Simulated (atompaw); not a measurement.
Before and after: PAW (atompaw) potential for americium

Am, PAW, made with atompaw 4.2.0.5 (PBEsol, scalar-relativistic). Core [Xe] 4f14 5d10 5f7, reference 6s2 6p6 6d0 7s0.5 7p0 (charge +1.5). Waves: 6s (bound); 7s (bound); 6p (bound); 7p (bound, empty); 6d (bound, empty); 6d channel at -0.35 Ry; 6f channel at 0.05 Ry; 6f channel at 0.85 Ry. Local part: bessel scheme, radius 2.60 bohr. Core correction: smooth core density matched at 1.65 bohr. Augmentation charge: besselshape compensation charge, radius 2.40 bohr; PAW radius 3.00 bohr; waves and projectors: bloechl.

Change: waves 6s (bound): rc 2.60 bohr; 7s (bound): rc 3.00 bohr; 6p (bound): rc 2.10 bohr; 7p (bound): rc 3.00 bohr; 6d (bound): rc 3.00 bohr; 6d channel at -0.35 Ry: rc 3.00 bohr; 6f channel at 0.05 Ry: rc 3.00 bohr; 6f channel at 0.85 Ry: rc 3.00 bohr; augmentation besselshape compensation charge, radius 2.40 bohr; PAW radius 3.00 bohr; waves and projectors: custom polynom2 7 10 vanderbiltortho.

Cutoffs: the cutoffs (Ry, on a coarse ladder) from which the occupation-weighted sum of valence levels, in a spherical-Bessel basis at the reference potential, stays within 10 and 1 mRy of its value at 400 Ry; they do not see the model core or the augmentation charge, which bear on the density cutoff.

**Question.** What does the change do?

**Answer.** The potential gets harder (15 Ry and 21 Ry → 18 Ry and 35 Ry); both files keep a bound ghost (f); the range in which the s phases agree narrows (upper end 3.2 → -0.6); the range in which the p phases agree narrows (upper end at the end of the scan → 0.3).

```tsv
quantity	base	changed
cutoff, loose	15 Ry	18 Ry
cutoff, tight	21 Ry	35 Ry
loose cutoff by channel (10 mRy a level)	s 12 Ry, p 12 Ry	s 10 Ry, p 12 Ry
bound ghosts	f	f
s: phases at 3.01 bohr within 0.05 rad from the reference energy up to (Ry; the scan ends near 5)	3.2	-0.6
p: phases at 3.01 bohr within 0.05 rad from the reference energy up to (Ry; the scan ends near 5)	to the end of the scan	0.3
d: phases at 3.01 bohr within 0.05 rad from the reference energy up to (Ry; the scan ends near 5)	0.4	2.3
f: phases at 3.01 bohr within 0.05 rad from the reference energy up to (Ry; the scan ends near 5)	3.8	2.5
lowest overlap eigenvalue by channel	s 0.42, p 0.55, d 0.00, f 0.17	s 0.56, p 0.42, d 0.89, f 1.00
```

 A true bound ghost makes a file unfit for plane-wave use even where its test errors are small: the radial tests pick states by their node count and pass the ghost by. The cutoffs see the waves, projectors and local potential, not the compensation charge or the core.

The phases are scanned on a grid, which can step over a narrow ghost, so a range of agreement may be shorter than given.

Two timed runs behind this took 14 s of wall time each, on one thread (processor not recorded).
